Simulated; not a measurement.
Problem. At XXXVIII, 48 electrons, occupied as [Kr] 4d10 4f2. Calculated with a radial shooting solver on a logarithmic mesh with Libxc functionals: scalar-relativistic Kohn-Sham, PBE, spin-polarised, spherical densities, finite nucleus; open shells are filled with parallel spins first (spin-orbit coupling, left out, can overturn this in heavy ions); Fermi nuclear charge, rms radius 5.5391 fm. Some entries of the table are withheld. Estimate them.

orbital,occ.,eigenvalue (Ry),<r> (bohr)
1s down,1,-7154.387,0.01529
1s up,1,-7154.387,0.01529
2s up,1,-1386.642,0.06432
2s down,1,-1386.634,0.06432
2p up,3,-1196.103,0.05884
2p down,3,-1196.096,0.05884
3s up,1,-420.3124,0.1652
3s down,1,-420.0813,0.1652
3p up,3,-366.0967,0.1675
3p down,3,-365.8584,0.1674
3d up,5,-313.6622,0.1518
3d down,5,-313.4805,0.1517
4s up,1,-172.4134,0.3444
4s down,1,-172.0956,0.3446
4p up,3,-153.3211,0.3611
4p down,3,-153.0244,0.3614
4d up,5,(1),0.3642
4d down,5,(2),0.3646
4f up,2,(3),0.3423
4f down,0,(4),0.3428
5s up,0,-91.98952,0.6196
5s down,0,-91.84715,0.6202
5p up,0,(5),0.6531
5p down,0,(6),0.6537

Solution. 
(1) 4d up eigenvalue (Ry): -132.9162
(2) 4d down eigenvalue (Ry): -132.6185
(3) 4f up eigenvalue (Ry): -112.4140
(4) 4f down eigenvalue (Ry): -112.0601
(5) 5p up eigenvalue (Ry): -83.99061
(6) 5p down eigenvalue (Ry): -83.86130

Time and hardware: the calculation behind this took 0.28 s on one thread (processor not recorded).
